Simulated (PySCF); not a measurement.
Intended: CH$_{4}$Si, charge -1, doublet, geometry from GFN2-xTB (a state made from the parent by changing its charge; the spin is typed, not shown lowest), CCSD/3-21G in PySCF.

The PySCF input:
```python
from pyscf import gto, scf, cc

mol = gto.M(
    atom='''
C    -1.160545   -0.042206    0.361801
Si    0.557851    0.018464   -0.213228
H    -1.786896    0.805471    0.041220
H    -1.696400   -0.974873    0.123815
H     1.378116   -1.094263    0.379246
H     1.258529    1.258410    0.270099
''',
    basis='3-21g',
    charge=-1,
    spin=1,
    verbose=4,
)

mf = scf.UHF(mol)
mf.kernel()

mycc = cc.CCSD(mf, frozen=12)
mycc.kernel()
print('E(CCSD) = %.10f' % mycc.e_tot)
mf.analyze()
```

The log (banner, timings and long lists left out):

```
PySCF version 2.14.0

[INPUT] verbose = 4
[INPUT] num. atoms = 6
[INPUT] num. electrons = 25
[INPUT] charge = -1
[INPUT] spin (= nelec alpha-beta = 2S) = 1
[INPUT] symmetry False subgroup None
[INPUT] Mole.unit = angstrom
[INPUT] Symbol           X                Y                Z      unit          X                Y                Z       unit  Magmom
[...]
nuclear repulsion = 49.5520716985429
number of shells = 20
number of NR pGTOs = 54
number of NR cGTOs = 30
basis = 3-21g
ecp = {}

******** <class 'pyscf.scf.uhf.UHF'> ********
method = UHF
initial guess = minao
damping factor = 0
level_shift factor = 0
DIIS = <class 'pyscf.scf.diis.CDIIS'>
diis_start_cycle = 1
diis_space = 8
diis_damp = 0
SCF conv_tol = 1e-09
SCF conv_tol_grad = None
SCF max_cycles = 50
direct_scf = True
direct_scf_tol = 1e-13
number electrons alpha = 13  beta = 12
Set gradient conv threshold to 3.16228e-05
init E= -326.871989779529

cycle= 1 E= -327.234411348887  delta_E= -0.362  |g|= 0.184  |ddm|= 1.56
cycle= 2 E= -327.261071050644  delta_E= -0.0267  |g|= 0.0895  |ddm|= 0.382
cycle= 3 E= -327.266991449774  delta_E= -0.00592  |g|= 0.0299  |ddm|= 0.127
cycle= 4 E= -327.269737215677  delta_E= -0.00275  |g|= 0.0194  |ddm|= 0.0943
cycle= 5 E= -327.271261757499  delta_E= -0.00152  |g|= 0.0127  |ddm|= 0.0784
cycle= 6 E= -327.272428116469  delta_E= -0.00117  |g|= 0.00473  |ddm|= 0.114
cycle= 7 E= -327.272574536825  delta_E= -0.000146  |g|= 0.00215  |ddm|= 0.0426
cycle= 8 E= -327.272604087537  delta_E= -2.96e-05  |g|= 0.000875  |ddm|= 0.0252
cycle= 9 E= -327.272607189732  delta_E= -3.1e-06  |g|= 0.000424  |ddm|= 0.00865
cycle= 10 E= -327.272607755818  delta_E= -5.66e-07  |g|= 0.000178  |ddm|= 0.00457
cycle= 11 E= -327.272607841158  delta_E= -8.53e-08  |g|= 3.95e-05  |ddm|= 0.00134
cycle= 12 E= -327.272607845185  delta_E= -4.03e-09  |g|= 1.01e-05  |ddm|= 0.000252
cycle= 13 E= -327.272607845414  delta_E= -2.3e-10  |g|= 2.28e-06  |ddm|= 4.89e-05
Extra cycle  E= -327.272607845422  delta_E= -8.01e-12  |g|= 1.34e-06  |ddm|= 5.66e-06
converged SCF energy = -327.272607845422  <S^2> = 0.77723896  2S+1 = 2.027056

******** <class 'pyscf.cc.uccsd.UCCSD'> ********
CC2 = 0
CCSD nocc = (np.int64(1), np.int64(0)), nmo = (18, 18)
frozen orbitals 12
max_cycle = 50
direct = 0
conv_tol = 1e-07
conv_tol_normt = 1e-06
diis_space = 6
diis_start_cycle = 0
diis_start_energy_diff = 1e+09
Init t2, MP2 energy = -2.98466949430845e-32
Init E_corr(UCCSD) = -8.32273417098807e-14
[...]
E(UCCSD) = -327.2726078454226  E_corr = -1.171512620567063e-13
E(CCSD) = -327.2726078454
Total Energy =                        -327.272607845422499
[...]
Two-electron Coulomb Energy =          206.738008623357473
DFT Exchange-Correlation Energy =      -27.078474738791044
**** MO energy ****
                             alpha | beta                alpha | beta
[...]
To work with the spin densities directly, `use mulliken_meta_spin()` only printing them here.

 ** Mulliken spin pop alpha/beta on meta-lowdin orthogonal AOs **
 ** Mulliken Spin Density (per AO)  **
spin_pop of  0 C 1s       -0.00001
spin_pop of  0 C 2s        0.08060
spin_pop of  0 C 3s        0.00095
spin_pop of  0 C 2px       0.04642
spin_pop of  0 C 2py       0.04369
spin_pop of  0 C 2pz       0.72224
spin_pop of  0 C 3px      -0.00004
spin_pop of  0 C 3py      -0.00014
spin_pop of  0 C 3pz       0.00895
spin_pop of  1 Si 1s        0.00000
spin_pop of  1 Si 2s        0.00000
spin_pop of  1 Si 3s        0.04042
spin_pop of  1 Si 4s        0.00891
spin_pop of  1 Si 2px      -0.00000
spin_pop of  1 Si 2py      -0.00000
spin_pop of  1 Si 2pz       0.00000
spin_pop of  1 Si 3px      -0.01972
spin_pop of  1 Si 3py      -0.01335
spin_pop of  1 Si 3pz       0.12247
spin_pop of  1 Si 4px      -0.00064
spin_pop of  1 Si 4py       0.00016
spin_pop of  1 Si 4pz      -0.00027
spin_pop of  2 H 1s       -0.04544
spin_pop of  2 H 2s        0.00058
spin_pop of  3 H 1s       -0.04544
spin_pop of  3 H 2s        0.00058
spin_pop of  4 H 1s        0.02408
spin_pop of  4 H 2s        0.00047
spin_pop of  5 H 1s        0.02408
spin_pop of  5 H 2s        0.00047
 ** Mulliken Spin Density (per atom)  **
spin density of  0 C =      0.90265
spin density of  1 Si =      0.13799
spin density of  2 H =     -0.04486
spin density of  3 H =     -0.04486
spin density of  4 H =      0.02454
spin density of  5 H =      0.02454
 ** Mulliken pop alpha/beta on meta-lowdin orthogonal AOs **
 ** Mulliken pop       alpha | beta **
[...]
In total            13.00000 | 12.00000
 ** Mulliken atomic charges   ( Nelec_alpha | Nelec_beta ) **
charge of  0C =     -0.55333  (     3.72799      2.82534 )
charge of  1Si =     -0.17656  (     7.15727      7.01929 )
charge of  2H =      0.04754  (     0.45380      0.49866 )
charge of  3H =      0.04754  (     0.45380      0.49866 )
charge of  4H =     -0.18259  (     0.60357      0.57902 )
charge of  5H =     -0.18259  (     0.60357      0.57902 )

WARN: System has nonzero charge -1; the dipole moment is origin-dependent.
Location of origin: [0. 0. 0.]

Dipole moment(X, Y, Z, Debye): -1.67920, -0.05714,  0.60820
```

### Question
Find the mistake and give the fix.

### Answer
`frozen` counts orbitals, but it was given the number of core electrons, 12. Freezing 12 orbitals of each spin leaves one active electron, so the correlation energy is zero and the UHF energy comes back. The run ends without an error, but with the wrong result: -327.27261 Eh against -327.44398 Eh for the correct input (107.5 kcal/mol). Mend: give the number of core orbitals, or none as in the mended run.
```diff
-mycc = cc.CCSD(mf, frozen=12)
+mycc = cc.CCSD(mf)
 mycc.kernel()
```
